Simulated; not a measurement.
Born–Oppenheimer molecular dynamics of C₂H₆ClGeN (11 atoms, charge 0, multiplicity 1). It starts at the highest image of a converged band. Of that band: Neighbouring images differ by up to 2.3 eV, so the band resolves the path poorly. A vibrational analysis at the climbing image gives one clearly imaginary mode, 1241i cm⁻¹: a first-order saddle point.

The calculation used RKS B3LYP-D4/def2-SVP.

* ensemble: NVE (velocity Verlet)
* time step: 0.5 fs
* steps asked: 83
* starting velocities drawn for: 300 K
* seed: 7016

First frame:

```xyz
11
Properties=species:S:1:pos:R:3
C -1.868 0.287 0.441
C -0.783 -0.445 0.140
Ge 1.259 0.136 0.578
N 1.942 -0.200 -1.088
Cl 0.858 2.291 0.804
H -1.778 1.229 0.996
H -2.877 -0.003 0.122
H -0.877 -1.407 -0.383
H 0.185 -0.719 1.366
H 2.725 -0.846 -1.117
H 1.279 -0.380 -1.838
```

(1) What does the run give?

(2) What happens to the structure?

(3) How do temperature and energy run in time?

Results:

(1) The run went to its last step.

```yaml
steps_done: 83
time_covered: 41.5 fs
mean_temperature_over_the_second_half: 1190 K
spread_of_the_potential_energy_over_the_second_half: 43.4 meV per atom
mean_potential_energy_of_the_second_half_above_the_start: -94.0 meV per atom
```

The conserved energy stayed within 0.24 meV per atom of its start (net change 0.034 meV per atom), so the integration is sound. The system heated up, since it started high on the potential surface and ran downhill. A run of 0.042 ps of so small a system gives no equilibrium averages. The orbitals stay closed-shell, which can raise the energy where a bond breaks towards radicals; this wasn't checked here.

(2) The step under study would form C2–H9 and break Ge3–H9. These pairs go: C2–H9 1.59 → 3.48 Å, Ge3–H9 1.58 → 1.63 Å. In the last frame they stand as before the step (other bonds may differ from the relaxed reactants and products). It ends as one piece, C2H6ClGeN. Pairs count as bonded within 1.25 times the sum of covalent radii (0.12 Å more for H–H). Another seed would give other details.

(3) 
```
time (fs)  T (K)  potential energy less start (eV)  conserved less start (meV/atom)
      0.0    300                             0.000                             0.00
      2.0    216                             0.099                             0.16
      4.0    205                             0.111                             0.08
      6.0    188                             0.131                             0.11
      8.0    197                             0.122                             0.18
     10.0    354                            -0.062                             0.09
     12.0    517                            -0.251                             0.17
     14.0    847                            -0.634                             0.17
     16.0   1330                            -1.199                            -0.05
     18.0   1622                            -1.538                            -0.03
     20.0   1759                            -1.698                            -0.04
     22.0   1729                            -1.664                            -0.06
     24.0   1568                            -1.474                             0.11
     26.0   1523                            -1.423                             0.00
     28.0   1458                            -1.346                             0.05
     30.0   1424                            -1.307                             0.03
     32.0   1359                            -1.234                            -0.13
     34.0   1008                            -0.822                             0.05
     36.0    671                            -0.430                             0.16
     38.0    593                            -0.340                             0.10
     40.0    656                            -0.414                             0.07
```

Time of the run: 6.2 min on 2 threads of Arm Neoverse V1 (shared host), peak memory 0.32 GiB.
